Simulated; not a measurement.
Am III, configuration [Rn] 5f7. Calculated with a radial shooting solver on a logarithmic mesh with Libxc functionals: scalar-relativistic Kohn-Sham, PBE, spin-polarised, spherical densities, finite nucleus; open shells are filled with parallel spins first (spin-orbit coupling, left out, can overturn this in heavy ions); Fermi nuclear charge, rms radius 5.9048 fm.

X-ray form factor f0, the Fourier transform of the density (f0(0) = 93):

| sin(theta)/lambda (1/angstrom) | f0 (electrons) |
|---|---|
| 0.05 | 91.990 |
| 0.1 | 89.181 |
| 0.15 | 85.126 |
| 0.2 | 80.468 |
| 0.25 | 75.733 |
| 0.3 | 71.245 |
| 0.4 | 63.459 |
| 0.5 | 57.131 |
| 0.6 | 51.835 |
| 0.8 | 43.325 |
| 1 | 36.862 |
| 1.25 | 30.640 |
| 1.5 | 25.645 |
| 2 | 18.522 |

Run time: the calculation behind this took 0.35 s on one thread (processor not recorded).
